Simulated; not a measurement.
All-electron atom: Cd41+ in [He] 2s2 2p3. Calculated with a radial shooting solver on a logarithmic mesh with Libxc functionals: scalar-relativistic Kohn-Sham, Wu-Cohen GGA, spin-polarised, spherical densities, point nucleus; open shells are filled with parallel spins first (spin-orbit coupling, left out, can overturn this in heavy ions).

Normalised radial functions P(r) = r R(r), r in bohr:

r	1s up	2p up	2p down
0.002775	1.8401	0.0285	0.0284
0.003821	2.3616	0.0503	0.0501
0.005305	2.9905	0.0897	0.0894
0.007306	3.6669	0.1565	0.1560
0.01014	4.3532	0.2731	0.2723
0.01397	4.8937	0.4606	0.4591
0.01939	5.1381	0.7623	0.7597
0.0267	4.8971	1.1924	1.1881
0.03706	4.0724	1.7699	1.7630
0.05104	2.8378	2.3874	2.3773
0.07085	1.5169	2.8730	2.8613
0.09758	0.5838	2.9232	2.9166
0.1355	0.1348	2.3634	2.3676
0.1865	0.0168	1.4108	1.4227
0.259	0.0008	0.5376	0.5481
0.3566	0.0000	0.1167	0.1206
0.495	0.0000	0.0106	0.0112
0.6817	0.0000	0.0003	0.0004
0.9464	0.0000	0.0000	0.0000

1s up: eigenvalue -29782 eV, 0 radial nodes, <r> = 0.0303 bohr, 90 % of the charge inside 0.0544 bohr. 2p up: eigenvalue -6456.9 eV, 0 radial nodes, <r> = 0.109 bohr, 90 % of the charge inside 0.176 bohr. 2p down (empty): eigenvalue -6389.5 eV, 0 radial nodes, <r> = 0.109 bohr, 90 % of the charge inside 0.177 bohr.

The calculation behind this needed 0.08 s of wall time on one thread of Arm Neoverse V2. The host was shared, so the time is rough.
